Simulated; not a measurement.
Am I, configuration [Rn] 5f7 7s2.

Method: Dirac Kohn-Sham, BLYP, spin-unpolarised, spherical densities, finite nucleus; open shells fill j = l - 1/2 first; Fermi nuclear charge, rms radius 5.9048 fm; computed with a radial shooting solver on a logarithmic mesh with Libxc functionals.

Energy parts (eV):
part                       energy
total                  -829879.67
kinetic                1033029.08
electron-nucleus      -2157381.24
Hartree                 308337.76
exchange-correlation    -13865.27

Orbitals (lengths in bohr, moments of r in powers of bohr; r(max) is where P^2 peaks):
orbital  occ.  eigenvalue (eV)   <1/r>      <r>    r(max)      <r^2>
1s1/2       2        -125086.2   129.8  0.01302  0.007664  0.0002391
2s1/2       2        -23649.74   33.07  0.05379   0.04622   0.003502
2p1/2       2        -22860.15   33.08  0.04333   0.03265   0.002391
2p3/2       4        -18364.97   23.66  0.05397   0.04198   0.003552
3s1/2       2        -6029.704   11.99   0.1402    0.1307    0.02267
3p1/2       2        -5663.176   11.91   0.1314    0.1206    0.02027
3p3/2       4        -4618.767   9.417   0.1505    0.1391    0.02635
3d3/2       4        -4033.480   9.321   0.1295    0.1067    0.01969
3d5/2       6        -3825.394   8.835   0.1351    0.1115    0.02130
4s1/2       2        -1562.904   5.146   0.3039    0.2903     0.1044
4p1/2       2        -1394.757   5.040   0.3015    0.2858     0.1036
4p3/2       4        -1118.047   4.183   0.3388    0.3212     0.1304
4d3/2       4        -849.3014   4.007   0.3342    0.3084     0.1287
4d5/2       6        -798.9428   3.835   0.3452    0.3185     0.1370
4f5/2       6        -445.1585   3.581   0.3314    0.2687     0.1282
4f7/2       8        -431.6745   3.517   0.3367    0.2731     0.1322
5s1/2       2        -349.8840   2.307   0.6270    0.5979     0.4397
5p1/2       2        -282.7462   2.197   0.6494    0.6129     0.4738
5p3/2       4        -214.6627   1.874   0.7293    0.6854     0.5972
5d3/2       4        -115.9289   1.652   0.8095    0.7346     0.7446
5d5/2       6        -105.8024   1.585   0.8377    0.7581     0.7974
5f5/2       6          -2.5489   1.016    1.357    0.9510      2.386
5f7/2       1          -1.4161  0.9763    1.432    0.9715      2.738
6s1/2       2         -49.9644  0.9615    1.392     1.268      2.166
6p1/2       2         -30.5530  0.8472    1.561     1.382      2.749
6p3/2       4         -20.0298  0.7047    1.832     1.592      3.799
7s1/2       2          -3.7665  0.3067    4.088     3.423      19.03

The highest occupied level is 5f7/2 at -1.416 eV. The electron density at the nucleus is 7.885e+06 e/bohr^3.

Time and hardware: the run behind this took 0.23 s (wall time) on one thread (processor not recorded).
